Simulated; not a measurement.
Problem. The mean radii <r> (bohr) of the occupied orbitals of an atom or ion are listed with their occupations. Method: scalar-relativistic Kohn-Sham, LDA (Slater exchange, VWN5 correlation), spin-polarised, spherical densities, finite nucleus; Fermi nuclear charge, rms radius of each element as measured or else 0.836 A^(1/3) + 0.57 fm; computed with a radial shooting solver on a logarithmic mesh with Libxc functionals.

orbital  occ.      <r>
1s down     1  0.01281
1s up       1  0.01281
2s up       1  0.05374
2s down     1  0.05374
2p up       3  0.05066
2p down     3  0.05066
3s up       1   0.1388
3s down     1   0.1388
3p up       3   0.1439
3p down     3   0.1439
3d up       5   0.1312
3d down     5   0.1312
4s up       1   0.2991
4s down     1   0.2991
4p up       3   0.3240
4p down     3   0.3240
4d up       5   0.3353
4d down     5   0.3352
4f up       7   0.3276
4f down     7   0.3275
5s up       1   0.6137
5s down     1   0.6123
5p up       3   0.6931
5p down     3   0.6911
5d up       5   0.8057
5d down     5   0.8036
6s up       1    1.335
6s down     1    1.348
6p up       3    1.640
6p down     3    1.670
5f up       7    1.188

Name the element and its charge. Open shells, if any, are filled with parallel spins first.

Solution. Z = 96, curium, charge +3: Cm3+ in [Rn] 5f7. The 1s radius gives Z: for a bare nucleus <r> = (2 gamma + 1)/(2Z) with gamma = sqrt(1 - (Z/c)^2), 0.01264 bohr for Z = 96, and screening makes it slightly larger (0.01281 here). The occupations add up to 93, and the charge is Z minus that.

Run time: the calculation behind this took 0.31 s (wall time) on one thread (processor not recorded).
